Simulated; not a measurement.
The thorium ion Th3+, 87 electrons, occupied as [Rn] 5f1. Calculated with a radial shooting solver on a logarithmic mesh with Libxc functionals: Dirac Kohn-Sham, BP86, spin-unpolarised, spherical densities, point nucleus; open shells fill j = l - 1/2 first.

Normalised radial functions P(r) = r R(r) (large component), r in bohr:

```
   r/bohr * 6s1/2, o 6p1/2, + 6p3/2 (the largest magnitude, 0.855, reaches the edge; | marks zero, & curves that meet)
 0.001193                             & *
 0.001898                             +o *
 0.002994                             +o *
 0.004724                             |&  *
 0.007453                             |+o *
  0.01185                             | & o
   0.0187                            *|   +o
   0.0295                        *    |    &
  0.04655                        *    | o +
  0.07404                        o  + |  *
   0.1168                      &      |       *
   0.1843                          *  |+  o
   0.2908                   *         |        o+
   0.4588                   o     +   |           *
   0.7296                +  o         |       *
    1.151   *                         |           +       o
    1.816    *                        |                          &
    2.866                       *     |         o  +
    4.558                             *o+
    7.191                             &
```

6s1/2: eigenvalue -64.914 eV, 5 radial nodes at r = 0.0160, 0.0655, 0.168, 0.372, 0.817 bohr, <r> = 1.55 bohr, 90 % of the charge inside 2.19 bohr. 6p1/2: eigenvalue -48.603 eV, 4 radial nodes at r = 0.0543, 0.160, 0.375, 0.860 bohr, <r> = 1.72 bohr, 90 % of the charge inside 2.47 bohr. 6p3/2: eigenvalue -40.859 eV, 4 radial nodes at r = 0.0640, 0.180, 0.416, 0.955 bohr, <r> = 1.93 bohr, 90 % of the charge inside 2.76 bohr.

The run behind this took 0.29 s of wall time on one thread (processor not recorded).
